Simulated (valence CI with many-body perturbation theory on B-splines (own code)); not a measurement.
# No51+: calculated level list

Level of theory: relativistic CI+MBPT: five valence electrons over a frozen Dirac-Fock core [Kr] 4d10, radial functions for each j: 7 s, 7 p, 7 d, 7 f, 4 g, 2 h, with the one-electron correlation potential Σ1 (screened to all orders), the two-electron term Σ2, the three-electron term Σ3, Breit, model QED; selected single and double excitations, second order for the rest, scaled by the run's own slope (own B-spline code, finite nucleus).

The last digits are not significant, and no measured levels were compared; by estimate large intervals hold to a few tenths of a per cent, small ones and those within an open d or f shell to about a per cent. Among the levels kept, up to 510 cm⁻¹ of a level comes from second order outside the variational space, and about a tenth of that is noise between levels of different J, which matters for small intervals. Only levels of the ground parity were solved; by the run's estimate the other parity begins above the list, which can be wrong where configurations are misplaced.

Levels 1 to 45 of 50, with energies above the lowest level, (4f5/2^5) J=5/2. "Leading %" is the weight of the configuration and term that name the level; weights of strongly mixed levels are sums over their largest components and can fall short. In the jj column 3d3/2^4 stands for four electrons in 3d with j = 3/2. Lifetimes count E1, E2, E3, M1 and M2 decay at the calculated energies, and are blank where another channel may lead or the interval is too uncertain; long ones can be off by a factor of two.

```tsv
No.	Configuration	Term	J	E (eV)	Leading %	Leading jj	Lifetime
1	4f5	4G°	5/2	0.000	35	4f5/2^5 (96 %)	
2	4f5	6H°	7/2	20.830	40	4f5/2^4 4f7/2 (97 %)	5.45 μs
3	4f5	6H°	5/2	22.392	31	4f5/2^4 4f7/2 (95 %)	6.31 μs
4	4f5	4F°	3/2	23.347	38	4f5/2^4 4f7/2 (97 %)	10.4 μs
5	4f5	6F°	1/2	25.451	36	4f5/2^4 4f7/2 (94 %)	4.07 ms
6	4f5	2L°	15/2	26.414	29	4f5/2^4 4f7/2 (98 %)	
7	4f5	2H°	9/2	27.234	22	4f5/2^4 4f7/2 (91 %)	303 μs
8	4f5	4I°	11/2	28.847	21	4f5/2^4 4f7/2 (94 %)	26.3 ms
9	4f5	2K°	13/2	29.563	22	4f5/2^4 4f7/2 (93 %)	6.60 ms
10	4f5	2G°	7/2	31.218	18	4f5/2^4 4f7/2 (85 %)	64.7 μs
11	4f5	2G°	9/2	34.139	17	4f5/2^4 4f7/2 (86 %)	239 μs
12	4f5	2D°	5/2	36.358	18	4f5/2^4 4f7/2 (88 %)	34.7 μs
13	4f5	2H°	11/2	37.687	23	4f5/2^4 4f7/2 (86 %)	450 μs
14	4f5	4P°	3/2	38.998	26	4f5/2^4 4f7/2 (94 %)	199 μs
15	4f5	6H°	9/2	45.717	36	4f5/2^3 4f7/2^2 (92 %)	2.87 μs
16	4f5	6F°	5/2	46.778	33	4f5/2^3 4f7/2^2 (95 %)	2.59 μs
17	4f5	4M°	15/2	47.846	35	4f5/2^3 4f7/2^2 (97 %)	6.15 μs
18	4f5	4F°	3/2	48.257	47	4f5/2^3 4f7/2^2 (96 %)	3.98 μs
19	4f5	6H°	11/2	48.361	41	4f5/2^3 4f7/2^2 (89 %)	5.68 μs
20	4f5	2G°	7/2	48.526	21	4f5/2^3 4f7/2^2 (87 %)	3.52 μs
21	4f5	2P°	1/2	48.857	50	4f5/2^3 4f7/2^2 (93 %)	3.89 μs
22	4f5	4L°	13/2	49.214	32	4f5/2^3 4f7/2^2 (92 %)	6.82 μs
23	4f5	4M°	17/2	49.933	52	4f5/2^3 4f7/2^2 (99 %)	8.30 μs
24	4f5	4D°	7/2	50.022	27	4f5/2^4 4f7/2 (78 %)	41.8 μs
25	4f5	4F°	5/2	51.643	17	4f5/2^3 4f7/2^2 (86 %)	4.32 μs
26	4f5	4G°	7/2	52.061	36	4f5/2^3 4f7/2^2 (89 %)	7.79 μs
27	4f5	6F°	9/2	52.592	29	4f5/2^3 4f7/2^2 (86 %)	7.15 μs
28	4f5	4L°	15/2	53.370	48	4f5/2^3 4f7/2^2 (97 %)	12.5 μs
29	4f5	2N°	19/2	53.695	37	4f5/2^3 4f7/2^2 (96 %)	2.58 ms
30	4f5	4H°	9/2	53.796	33	4f5/2^3 4f7/2^2 (93 %)	10.6 μs
31	4f5	2N°	21/2	53.854	47	4f5/2^3 4f7/2^2 (98 %)	56.5 s
32	4f5	4P°	3/2	53.889	38	4f5/2^3 4f7/2^2 (94 %)	8.59 μs
33	4f5	2M°	17/2	54.574	51	4f5/2^3 4f7/2^2 (98 %)	6.89 ms
34	4f5	2H°	11/2	54.606	24	4f5/2^3 4f7/2^2 (95 %)	
35	4f5	4K°	13/2	54.785	35	4f5/2^3 4f7/2^2 (96 %)	11.6 μs
36	4f5	2K°	13/2	55.405	33	4f5/2^3 4f7/2^2 (97 %)	15.9 μs
37	4f5	6F°	11/2	56.522	27	4f5/2^3 4f7/2^2 (80 %)	
38	4f5	4F°	9/2	56.546	22	4f5/2^3 4f7/2^2 (95 %)	6.55 μs
39	4f5	4G°	5/2	56.924	38	4f5/2^3 4f7/2^2 (92 %)	12.7 μs
40	4f5	2K°	15/2	58.461	40	4f5/2^3 4f7/2^2 (96 %)	26.8 μs
41	4f5	4D°	7/2	58.724	23	4f5/2^3 4f7/2^2 (89 %)	8.88 μs
42	4f5	4G°	5/2	59.236	40	4f5/2^3 4f7/2^2 (94 %)	4.53 μs
43	4f5	2H°	11/2	59.862	36	4f5/2^3 4f7/2^2 (94 %)	
44	4f5	2D°	3/2	60.588	29	4f5/2^3 4f7/2^2 (96 %)	9.28 μs
45	4f5	4H°	7/2	60.619	33	4f5/2^3 4f7/2^2 (94 %)	18.0 μs
```

Where two levels of one J and parity lie close, their mixing, g and order are uncertain.

The ionisation energy to 4f4 3H_4 of the next ion comes out as 2843 eV (NIST: 2760 ± 140 eV (theoretical)). All 50 levels together are meant to be complete up to 64.109 eV.

Time and hardware: the calculation behind this took 7 min (wall time) on one thread of Intel Xeon at 2.3 GHz. The host was shared with other jobs, which can slow a run.
